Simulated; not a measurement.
Reactions of C2H6BClO (`COBCCl`).

Program: an electronic-structure code. Geometries: PBE0-D4/def2-TZVP. ΔE: electronic, gas phase. CCSD(T)/CBS is the MP2 limit (def2-TZVPP, def2-QZVPP) plus CCSD(T) − MP2 in def2-TZVPP, frozen cores. Functionals use def2-TZVPP. B3LYP here is the variant with VWN-RPA as its local correlation; programs differ in this. def2 core potentials past Kr. For Ge, Se, Sn, Te outer-core shells are correlated without core-valence functions, which leaves a few kJ/mol of doubt a bond. Scalar relativity is left out up to krypton. Each species was taken in one conformer, which may not be the lowest. Close contacts that the SMILES don't draw, and that count in the energies: Cl···B 2.14 Å in `S[SiH2]BCCl`; Cl···B 2.17 Å in `C[SiH2]BCCl`.

| reaction | ωB97X-V (kJ/mol) | B3LYP-D4 (kJ/mol) | PBE-D4 (kJ/mol) | CCSD(T)/CBS(def2) (kJ/mol) |
| --- | --- | --- | --- | --- |
| `COBCCl` + `[SiH3][TeH]` → `[SiH3][Te]CCl` + `BOC` | 58 | 53 | 53 | 50 |
| `COBCCl` + `S[CH2][GeH3]` → `COBCS` + `Cl[CH2][GeH3]` | 0 | -1 | -3 | 0 |
| `COBCCl` + `CCCC` → `CCCCCCl` + `BOC` | 35 | 39 | 40 | 35 |
| `COBCCl` + `C=C(Cl)[SiH2][SiH3]` → `C=C(Cl)BOC` + `[SiH3][SiH2]CCl` | -8 | -8 | -9 | -8 |
| `COBCCl` + `S[SiH2][SiH2][GeH3]` → `S[SiH2]BCCl` + `CO[SiH2][GeH3]` | 83 | 86 | 86 | 81 |
| `COBCCl` + `[OH][GeH]([F])[SH]` → `COBS` + `[OH][GeH]([F])[CH2]Cl` | 1 | 3 | 1 | -1 |
| `COBCCl` + `C[SiH2][SnH2][SH]` → `C[SiH2]BCCl` + `C[O][SnH2][SH]` | 176 | 183 | 172 | 174 |
| `COBCCl` + `[CH3][SnH2][SeH]` → `BCCl` + `C[O][SnH]([CH3])[SeH]` | 125 | 127 | 128 | 121 |
| `COBCCl` + `[AlH2][SiH2][SiH3]` → `COB[SiH2][SiH3]` + `[AlH2][CH2]Cl` | 42 | 42 | 46 | 43 |
| `COBCCl` + `FC1(Cl)O[SiH2]1` → `COBCl` + `FC1(CCl)O[SiH2]1` | -119 | -117 | -112 | -121 |

Largest T1 diagnostic: 0.015, for `COB[SiH2][SiH3]`.

Wall-clock times of runs on species here (6 to 17 atoms): PBE-D4/def2-TZVPP single point (30 runs), 0.9 to 3.7 s each on 2 to 4 threads, plus one NVIDIA H100 GPU for 2 of the runs; PBE0-D4/def2-TZVP vibrational analysis (15 runs), 28 s to 3.1 min each on 2 to 4 threads. They ran on various AMD EPYC, Arm Neoverse and Intel Xeon processors (where recorded). Some hosts and some GPUs were shared, and the program was a development build.
